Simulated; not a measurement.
Th, 90 electrons, occupied as [Hg] 6p4 6d2 7s2 7d2 (not the ground configuration).

All-electron calculation, scalar-relativistic Kohn-Sham, SCAN, spin-unpolarised, spherical densities, finite nucleus; meta-GGA in the generalised Kohn-Sham scheme; Fermi nuclear charge, rms radius 5.7848 fm. Program: a radial shooting solver on a logarithmic mesh with Libxc functionals.

Energy parts (eV):
part                       energy
total                  -719342.32
kinetic                 837631.43
electron-nucleus      -1812002.35
Hartree                 267388.40
exchange-correlation    -12359.80

Orbitals (lengths in bohr, moments of r in powers of bohr):
| orbital | occ. | eigenvalue (eV) | <1/r> |
|---|---|---|---|
| 1s | 2 | -110047.1 | 117.9 |
| 2s | 2 | -20455.08 | 27.81 |
| 2p | 6 | -17126.62 | 23.49 |
| 3s | 2 | -5153.787 | 10.27 |
| 3p | 6 | -4220.173 | 9.050 |
| 3d | 10 | -3378.093 | 8.409 |
| 4s | 2 | -1315.055 | 4.468 |
| 4p | 6 | -1008.534 | 3.958 |
| 4d | 10 | -688.5294 | 3.572 |
| 4f | 14 | -347.2168 | 3.220 |
| 5s | 2 | -301.6415 | 1.986 |
| 5p | 6 | -208.4243 | 1.723 |
| 5d | 10 | -106.6568 | 1.424 |
| 6s | 2 | -59.6004 | 0.8686 |
| 6p | 4 | -35.6917 | 0.7136 |
| 6d | 2 | -11.7721 | 0.5008 |
| 7s | 2 | -10.8102 | 0.3809 |
| 7d | 2 | -1.1088 | 0.1464 |

The highest occupied level is 7d at -1.109 eV. Summed over all electrons, <r^2> = 236.7 bohr^2, which gives a Langevin (diamagnetic) susceptibility term of -188 x 10^-6 cm^3/mol. The density falls to 0.001 e/bohr^3 at r = 5.37 bohr. The electron density at the nucleus is 5.726e+06 e/bohr^3 (large components only).

Empty levels of this run are not shown, since the potential may be unsettled where no density lies.

Cost: the run behind this took 0.19 s of wall time on one thread (processor not recorded).
